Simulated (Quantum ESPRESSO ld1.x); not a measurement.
Task: The aim is the einsteinium ion Es3+ in [Rn] 5f10. What will ld1.x (Quantum ESPRESSO 7.5) do with this input?

```
 &input
    zed=99.0,
    iswitch=1,
    rel=1,
    dft='BLYP',
    config='[Rn] 5f10',
    lsmall=.true.,
    relpert=.true.,
    prefix='ld1',
    max_out_wfc=37,
    file_charge='ld1.rho',
 /
```

Result: Refused. The program stops in ld1_readin with "perturbative SO-splitting for AE calculations with rel=0 only": the perturbative correction needs rel = 0.

Output (excerpt):

```
     Program LD1 v.7.5 starts

 %%%%%%%%%%%%%%%%%%%%%%%%%%%%%%%%%%%%%%%%%%%%%%%%%%%%%%%%%%%%%%%%%%%%%%%%%%%%%%
     Error in routine ld1_readin (1):
     perturbative SO-splitting for AE calculations with rel=0 only
 %%%%%%%%%%%%%%%%%%%%%%%%%%%%%%%%%%%%%%%%%%%%%%%%%%%%%%%%%%%%%%%%%%%%%%%%%%%%%%

     stopping ...
```

Run on one thread of a shared host, so times are rough (Intel(R) Xeon(R) Processor @ 2.60GHz): 0.33 s of CPU time, 0.73 s wall, peak memory 26 MiB.
